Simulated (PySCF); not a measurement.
Partial charges of `C#CC/N=C(/C)CC#N`

Compound: C₇H₈N₂.
Numbering: `[CH:1]#[C:2][CH2:3]/[N:4]=[C:5](/[CH3:6])[CH2:7][C:8]#[N:9]` (hydrogens: H10 on C1; H11, H12 on C3; H13, H14, H15 on C6; H16, H17 on C7)

Cartesian coordinates in Å at the GFN2-xTB level; atoms count from 1:
```xyz
17
C7H8N2 angstrom
C      2.8300    0.3637   -1.1736
C      2.1553   -0.3797   -0.5208
C      1.2965   -1.2205    0.2961
N      0.3810   -0.4623    1.1208
C     -0.5423    0.2430    0.6504
C     -1.4599    0.9582    1.5854
C     -0.8507    0.4338   -0.8371
C     -1.4599   -0.7633   -1.3498
N     -1.9464   -1.7279   -1.7257
H      3.4496    0.9832   -1.7507
H      0.7501   -1.9140   -0.3599
H      1.9210   -1.8042    0.9813
H     -1.4060    2.0330    1.4156
H     -1.1840    0.7424    2.6130
H     -2.4864    0.6372    1.4105
H      0.0799    0.6172   -1.3839
H     -1.5349    1.2723   -0.9814
```

Density: PBE0/pcSseg-1 (PySCF); schemes: Mulliken, IAO, Hirshfeld and ESP-fitted. Isolated species at its GFN2-xTB geometry (one conformer only).

**Question.** Give the atomic charges in each scheme.

**Answer.** In e:

```
atom                   environment  Mulliken     IAO  Hirshfeld  ESP-fitted
  C1        terminal alkyne carbon    -0.330  -0.246     -0.110      -0.417
  C2                 alkyne carbon    +0.068  -0.035     -0.036      -0.062
  C3  sp3 carbon bound to nitrogen    +0.054  -0.181     -0.012      +0.228
  N4                imine nitrogen    -0.391  -0.278     -0.148      -0.620
  C5                  imine carbon    -0.035  +0.201     +0.109      +0.717
  C6                 methyl carbon    -0.187  -0.439     -0.117      -0.607
  C7  sp3 carbon next to a nitrile    -0.191  -0.347     -0.049      -0.506
  C8                nitrile carbon    +0.064  +0.141     +0.086      +0.429
  N9              nitrile nitrogen    -0.245  -0.247     -0.226      -0.476
 H10               alkyne hydrogen    +0.051  +0.204     +0.094      +0.306
 H11            methylene hydrogen    +0.174  +0.170     +0.054      +0.054
 H12            methylene hydrogen    +0.168  +0.187     +0.064      +0.096
 H13               methyl hydrogen    +0.133  +0.154     +0.052      +0.165
 H14               methyl hydrogen    +0.142  +0.173     +0.053      +0.161
 H15               methyl hydrogen    +0.138  +0.158     +0.053      +0.163
 H16            methylene hydrogen    +0.218  +0.200     +0.059      +0.192
 H17            methylene hydrogen    +0.171  +0.185     +0.072      +0.177
```

Mean size of the charges over all atoms: ESP-fitted 0.316 e, IAO 0.209 e, Mulliken 0.162 e, Hirshfeld 0.082 e. Each set sums to the total charge, 0, to within 0.001 e. The ESP scheme fits charges at the nuclei, held to the total charge, to the electrostatic potential on points at 1.4 to 2.0 times the van der Waals radii. The Mulliken scheme gives each basis function's population to the atom it is centred on and halves the overlap population of two atoms between them.

Lowest charge. The schemes don't all agree: Mulliken N4 (-0.391); IAO C6 (-0.439); Hirshfeld N9 (-0.226); ESP-fitted N4 (-0.620).

Highest charge. The schemes don't all agree: Mulliken H16 (+0.218); IAO H10 (+0.204); Hirshfeld C5 (+0.109); ESP-fitted C5 (+0.717).

**Question.** Sum the charges by element.

**Answer.** 
```tsv
element	atoms	Mulliken	IAO	Hirshfeld	ESP-fitted
C	7	-0.557	-0.906	-0.129	-0.217
N	2	-0.637	-0.525	-0.373	-1.096
H	8	+1.194	+1.431	+0.502	+1.314
```

**Question.** How many electrons does the Mulliken scheme count on C2?

**Answer.** Z − q = 6 − (+0.068) = 5.932.

**Question.** How closely do the schemes follow one another over all atoms?

**Answer.** Correlation coefficient and root-mean-square difference: Hirshfeld with ESP-fitted 0.89, 0.296 e; IAO with Hirshfeld 0.88, 0.149 e; IAO with ESP-fitted 0.86, 0.217 e; Mulliken with IAO 0.83, 0.124 e; Mulliken with Hirshfeld 0.82, 0.122 e; Mulliken with ESP-fitted 0.74, 0.268 e.

Cost: the PBE0/pcSseg-1 NMR shielding run behind this (17 atoms in its input) took 21 s of wall time on one thread of Intel Xeon 6975P-C, with a peak memory of 0.85 GiB. The host was shared, so the time is rough.
